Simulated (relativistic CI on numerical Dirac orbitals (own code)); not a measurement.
Cn84+: sensitivity of the levels to the model

Base calculation: Dirac-Coulomb-Breit CI, KLI orbitals optimised for each configuration, model QED, unscaled Slater integrals.

CI space (outside the closed core [Ne]): 3s2 3p6 3d10, 3s2 3p6 3d9 4s, 3s2 3p6 3d9 4p, 3s2 3p6 3d9 4d, 3s2 3p5 3d10 4s, 3s2 3p6 3d9 4f, 3s2 3p6 3d8 4s2, 3s2 3p6 3d8 4s 4p, 3s2 3p5 3d10 4p, 3s2 3p6 3d8 4s 4d, 3s2 3p6 3d9 5s, 3s2 3p6 3d8 4p2, 3s2 3p5 3d9 4s2, 3s2 3p5 3d10 4d, 3s2 3p6 3d9 5p, 3s2 3p5 3d10 4f, 3s2 3p6 3d8 4p 4d, 3s2 3p5 3d9 4s 4p, 3s2 3p6 3d9 5d, 3s 3p6 3d10 4s, 3s2 3p6 3d9 5f, 3s2 3p6 3d9 5g, 3s2 3p6 3d8 4d2, 3s2 3p5 3d9 4s 4d, 3s2 3p5 3d9 4p2, 3s2 3p4 3d10 4s2, 3s 3p6 3d10 4p, 3s2 3p6 3d9 6s, 3s 3p6 3d9 4s2, 3s2 3p5 3d10 5s, 3s2 3p6 3d9 6p, 3s2 3p5 3d9 4p 4d, 3s2 3p6 3d9 6d, 3s2 3p4 3d10 4s 4p, 3s2 3p5 3d10 5p, 3s 3p6 3d10 4d. Levels of other configurations are missing.

Variants: (1) configuration mixing switched off; (2) non-relativistic limit. Shifts of the energy above 3s2 3p6 3d10 1S_0, in eV, for the lowest level and the first level of each name with at least 55 % of one term (blank where a level changes its place among those of its configuration and J or its character, or is not in the variant):

| Level | Base | Δ(1) | Δ(2) |
| --- | --- | --- | --- |
| 3s2 3p6 3d10 1S_0 | 0.00 | 0.00 | 0.00 |
| 3s2 3p6 3d9 4s 3D_3 | 3945.24 | -1.34 | +1347.76 |
| 3s2 3p6 3d9 4s 1D_2 | 3949.28 | -1.26 |  |
| 3s2 3p6 3d9 4s 3D_1 | 4420.94 | -1.55 | +872.07 |
| 3s2 3p6 3d9 4s 3D_2 | 4422.93 | -1.65 |  |
| 3s2 3p6 3d9 4p 3F°_2 | 4624.05 | -1.79 | +816.55 |
| 3s2 3p5 3d10 4s 3P°_2 | 5097.27 | +4.60 | +808.01 |
| 3s2 3p5 3d10 4s 1P°_1 | 5101.55 | +7.64 |  |
| 3s2 3p6 3d9 4p 3F°_4 | 5141.72 | -1.70 | +298.88 |
| 3s2 3p6 3d9 4p 3D°_3 | 5151.25 | -1.87 |  |
| 3s2 3p6 3d9 4d 1P_1 | 5594.70 | -1.08 | +94.20 |
| 3s2 3p6 3d9 4d 3G_5 | 5597.31 | -1.85 | +90.62 |
| 3s2 3p6 3d9 4d 3D_3 | 5605.34 | -1.69 | +86.47 |
| 3s2 3p6 3d9 4d 3F_4 | 5608.58 | -1.91 |  |
| 3s2 3p6 3d9 4p 3P°_0 | 5613.00 | -1.71 | -178.80 |
| 3s2 3p6 3d9 4d 3P_0 | 5659.01 | +0.77 | +29.96 |
| 3s2 3p6 3d9 4f 3P°_0 | 5864.91 | -2.17 | +87.69 |
| 3s2 3p6 3d9 4f 3P°_1 | 5872.14 | -2.36 | +80.46 |
| 3s2 3p6 3d9 4d 3G_3 | 5895.05 | -2.05 |  |
| 3s2 3p6 3d9 4d 3D_1 | 5895.42 | -1.89 |  |
| 3s2 3p6 3d9 4d 3F_2 | 5906.51 | -2.10 | -207.28 |
| 3s2 3p6 3d9 4f 3H°_6 | 5931.65 | -2.88 | +32.82 |

At this charge energies of transitions that change n are usually good to better than 1 %, and those within a shell (Δn = 0) to a few per cent.

Ionisation energy from the two ground configurations alone: base 12267.7 eV.

LS names give the leading component of a level, which can be under half, so a name can repeat, a term be missing and a line seem to break the LS rules.

Time and hardware: 3 timed runs behind this needed 1.6 to 4.4 s of wall time each, on one thread (processor not recorded).
